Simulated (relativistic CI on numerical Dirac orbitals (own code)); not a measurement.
**Sensitivity of the levels of Ts³¹⁺ to α and to the nuclear radius**

These numbers are calculated, not measured: Dirac-Coulomb-Breit CI, KLI orbitals optimised for each configuration, derivatives by finite differences, unscaled Slater integrals, QED left out (own radial code, finite nucleus).

Configurations in the expansion (outside the closed core [Xe] 4f14 5d10 6s2): 5f⁶, 5f⁵7s, 5f⁴7s². The list is cut by size and lacks configurations that can hold low levels.

With x = (α/α₀)² − 1 an excitation energy changes as ω = ω₀ + qx; K = 2q/ω₀ is the relative enhancement. Terms are leading LS components, so labels can repeat. The field-shift factor is F = δν/δ⟨r²⟩ for the transition from the lowest level.

Lowest level 5f⁶ ³P0.

```csv
Level,ω₀ (cm⁻¹),q (cm⁻¹),K,F (GHz/fm²)
5f⁶ ⁵D1,67396.8,71920,2.13,89.3
5f⁶ ⁷F2,99238.9,83750,1.69,109
5f⁶ ³H6,104420.3,69080,1.32,94.8
5f⁶ ⁷F3,112930.7,81340,1.44,109
5f⁶ ⁵G4,122804.4,82060,1.34,112
5f⁶ ⁵G5,125294.0,79740,1.27,110
5f⁶ ⁷F0,148032.6,141500,1.91,179
5f⁶ ⁷F2,156845.0,127800,1.63,167
5f⁶ ⁵G6,168244.3,142100,1.69,184
5f⁶ ⁷F3,169576.9,140000,1.65,182
5f⁶ ⁷F1,176796.9,148200,1.68,192
5f⁶ ⁷F4,179424.9,142700,1.59,187
5f⁶ ⁵L7,182536.0,138500,1.52,184
```

At this charge energies of transitions that change n are usually good to better than 1 %, and those within a shell (Δn = 0) to a few per cent. Terms inside the open d or f shell come out 10 to 20 % too wide with unscaled integrals.
